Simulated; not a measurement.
U, 92 electrons, occupied as [Rn] 5f3 6d1 7s2 (the NIST ground configuration). Method: scalar-relativistic Kohn-Sham, LDA (Slater exchange, VWN5 correlation), spin-unpolarised, spherical densities, point nucleus; computed with a radial shooting solver on a logarithmic mesh with Libxc functionals.

Normalised radial functions P(r) = r R(r), r in bohr:

r	6p	7s	6d
0.001485	0.0040	0.0276	0.0000
0.002078	0.0068	0.0330	0.0000
0.002885	0.0114	0.0380	0.0001
0.004037	0.0192	0.0418	0.0003
0.005649	0.0317	0.0425	0.0006
0.007842	0.0505	0.0376	0.0014
0.01097	0.0781	0.0240	0.0034
0.01536	0.1132	0.0001	0.0076
0.02132	0.1473	-0.0307	0.0163
0.02983	0.1624	-0.0583	0.0331
0.04141	0.1265	-0.0605	0.0599
0.05795	0.0121	-0.0180	0.0951
0.08109	-0.1491	0.0558	0.1192
0.1126	-0.2227	0.0890	0.0950
0.1575	-0.0631	0.0117	-0.0064
0.2204	0.2387	-0.1104	-0.1360
0.306	0.2722	-0.0806	-0.1525
0.4282	-0.1412	0.1125	0.0228
0.5992	-0.4682	0.1577	0.2350
0.8318	-0.1296	-0.0853	0.2137
1.164	0.5764	-0.2787	-0.0878
1.629	0.8794	-0.0826	-0.4338
2.261	0.6398	0.3193	-0.5913
3.164	0.2654	0.5643	-0.5389
4.427	0.0615	0.4990	-0.3715
6.146	0.0074	0.2726	-0.1955
8.6	0.0003	0.0848	-0.0696
12.03	0.0000	0.0134	-0.0151
16.71	0.0000	0.0010	-0.0019

6p: eigenvalue -23.374 eV, 4 radial nodes at r = 0.0595, 0.169, 0.390, 0.886 bohr, <r> = 1.82 bohr, 90 % of the charge inside 2.63 bohr. 7s: eigenvalue -4.396 eV, 6 radial nodes at r = 0.0154, 0.0632, 0.162, 0.356, 0.757, 1.75 bohr, <r> = 4.03 bohr, 90 % of the charge inside 5.90 bohr. 6d: eigenvalue -2.470 eV, 3 radial nodes at r = 0.155, 0.415, 1.07 bohr, <r> = 3.27 bohr, 90 % of the charge inside 5.19 bohr.

The calculation behind this took 0.27 s of wall time on one thread (processor not recorded).
